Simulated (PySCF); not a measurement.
The PySCF input for the cation C2H+, run as a closed-shell singlet at a fixed geometry (its ground state is a triplet, so this is an excited state):
```python
from pyscf import gto, scf, dft

mol = gto.M(
    atom='''
C    -0.00000000   -0.00000000   -0.71786075
C     0.00000000    0.00000000    0.45571621
H     0.00000000    0.00000000    1.57286727
''',
    basis='6-311++g**',
    charge=1,
    verbose=5,
)

mf = dft.RKS(mol)
mf.xc = 'b3lyp'
mf = mf.density_fit(auxbasis='def2-universal-jkfit')
mf.kernel()
mf.analyze()
```

Q: What total energy does DF-B3LYP/6-311++G** (PySCF) give?

A: -76.094474 Ha

Q: What number of basis functions does DF-B3LYP/6-311++G** give?

A: 51

Q: Predict the HOMO energy from DF-B3LYP/6-311++G**.

A: -18.18 eV

Q: What nuclear repulsion energy does DF-B3LYP/6-311++G** give?

A: 20.4609 Eh

Q: What is the computed HOMO-LUMO gap (DF-B3LYP/6-311++G**)?

A: 0.56 eV
